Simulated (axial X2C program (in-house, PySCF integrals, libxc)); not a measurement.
BkCN: the levels of the configuration f8 s2

Computed with an axial X2C code built on PySCF integrals: two-component X2C with atomic mean-field Coulomb and Gaunt terms, basis Bk dyall-v3z, C dyall-v3z, N dyall-av3z (cores contracted in-house). Orbitals come from Hartree–Fock averaged over the configuration Bk f8 s2; CI then distributes these electrons over the f, s shells of Bk.

Bk–C–N held linear, bonds 2.445 and 1.160 Å (the second held) (near the minimum of the configuration average).

Active spinors (ω > 0):

| shell | ω | ε (eV) | character |
| --- | --- | --- | --- |
| f | 5/2 | -8.70 | 100% Bk f |
| f | 3/2 | -8.65 | 100% Bk f |
| f | 1/2 | -8.56 | 99% Bk f |
| f | 7/2 | -7.29 | 100% Bk f |
| f | 5/2 | -7.25 | 100% Bk f |
| f | 3/2 | -7.20 | 100% Bk f |
| f | 1/2 | -7.12 | 99% Bk f |

Filled shells are left out: they mix freely with the closed shells.

Lowest levels of this model:

```json
{"Ω": "6", "energy (cm⁻¹)": "0", "g∥": "17.60", "μ (D)": "-6.12", "configuration": "100% f8 s2"}
{"Ω": "5", "energy (cm⁻¹)": "151", "g∥": "14.60", "μ (D)": "-6.12", "configuration": "100% f8 s2"}
{"Ω": "4", "energy (cm⁻¹)": "336", "g∥": "11.58", "μ (D)": "-6.11", "configuration": "100% f8 s2"}
{"Ω": "3", "energy (cm⁻¹)": "543", "g∥": "8.56", "μ (D)": "-6.10", "configuration": "100% f8 s2"}
{"Ω": "2", "energy (cm⁻¹)": "744", "g∥": "5.58", "μ (D)": "-6.09", "configuration": "100% f8 s2"}
{"Ω": "1", "energy (cm⁻¹)": "894", "g∥": "2.74", "μ (D)": "-6.08", "configuration": "100% f8 s2"}
{"Ω": "0", "energy (cm⁻¹)": "951", "g∥": "0.00", "μ (D)": "-6.07", "configuration": "100% f8 s2"}
{"Ω": "5", "energy (cm⁻¹)": "4541", "g∥": "14.81", "μ (D)": "-6.12", "configuration": "100% f8 s2"}
{"Ω": "4", "energy (cm⁻¹)": "4686", "g∥": "11.07", "μ (D)": "-6.11", "configuration": "100% f8 s2"}
{"Ω": "3", "energy (cm⁻¹)": "4839", "g∥": "7.55", "μ (D)": "-6.10", "configuration": "100% f8 s2"}
{"Ω": "0", "energy (cm⁻¹)": "4912", "g∥": "0.00", "μ (D)": "-6.11", "configuration": "100% f8 s2"}
{"Ω": "1", "energy (cm⁻¹)": "4962", "g∥": "2.70", "μ (D)": "-6.10", "configuration": "100% f8 s2"}
{"Ω": "2", "energy (cm⁻¹)": "4973", "g∥": "4.59", "μ (D)": "-6.09", "configuration": "100% f8 s2"}
{"Ω": "4", "energy (cm⁻¹)": "5454", "g∥": "12.59", "μ (D)": "-6.11", "configuration": "100% f8 s2"}
{"Ω": "1", "energy (cm⁻¹)": "5545", "g∥": "3.00", "μ (D)": "-6.11", "configuration": "100% f8 s2"}
{"Ω": "2", "energy (cm⁻¹)": "5590", "g∥": "7.06", "μ (D)": "-6.10", "configuration": "100% f8 s2"}
{"Ω": "0", "energy (cm⁻¹)": "5600", "g∥": "0.00", "μ (D)": "-6.09", "configuration": "100% f8 s2"}
{"Ω": "3", "energy (cm⁻¹)": "5794", "g∥": "9.67", "μ (D)": "-6.05", "configuration": "100% f8 s2"}
{"Ω": "0", "energy (cm⁻¹)": "7692", "g∥": "0.00", "μ (D)": "-6.11", "configuration": "100% f8 s2"}
{"Ω": "1", "energy (cm⁻¹)": "7784", "g∥": "2.74", "μ (D)": "-6.09", "configuration": "100% f8 s2"}
{"Ω": "2", "energy (cm⁻¹)": "7803", "g∥": "5.05", "μ (D)": "-6.10", "configuration": "100% f8 s2"}
{"Ω": "3", "energy (cm⁻¹)": "8002", "g∥": "9.46", "μ (D)": "-6.07", "configuration": "100% f8 s2"}
{"Ω": "0", "energy (cm⁻¹)": "8584", "g∥": "0.00", "μ (D)": "-6.10", "configuration": "100% f8 s2"}
{"Ω": "0", "energy (cm⁻¹)": "9459", "g∥": "0.00", "μ (D)": "-6.11", "configuration": "100% f8 s2"}
{"Ω": "0", "energy (cm⁻¹)": "10282", "g∥": "0.00", "μ (D)": "-6.07", "configuration": "100% f8 s2"}
```

g∥ is the magnitude of 2⟨Lz + ge Sz⟩ for the +Ω component. μ is positive if the N end is positive.

(1) From Ω and g∥ of the lowest level, whose 2⟨Lz + ge Sz⟩ is positive, find ⟨Sz⟩ and ⟨Lz⟩ (ge = 2.0023).

Occupations of the active spinors in the lowest level by ω, shell by shell in order of energy: -7/2: 0.00; -5/2: 0.95 0.05; -3/2: 0.88 0.12; -1/2: 0.80 0.20 1.00; 1/2: 0.61 0.39 1.00; 3/2: 0.49 0.52; 5/2: 1.00 1.00; 7/2: 1.00. The leading determinant has weight 0.21 among 270.

This point took 5.5 s on 1 thread of Arm Neoverse V2 (shared host).

Dynamic correlation is missing, so gaps between terms are too wide and other configurations may lie lower; the lowest level listed is that of this model, not necessarily the ground state. At most 4 roots were kept for each Ω > 0 (twice that for Ω = 0) within 2.2 eV of the lowest, so higher up levels can be missing between those listed; levels with Ω > 0 are doubly degenerate and listed once, Ω = 0 levels singly. The molecule was held linear; bending was not examined.

## Answers

(1) Ω = ⟨Lz⟩ + ⟨Sz⟩ = 6 and ⟨Lz⟩ + ge⟨Sz⟩ = 8.800, so ⟨Sz⟩ = 2.79 and ⟨Lz⟩ = 3.21.
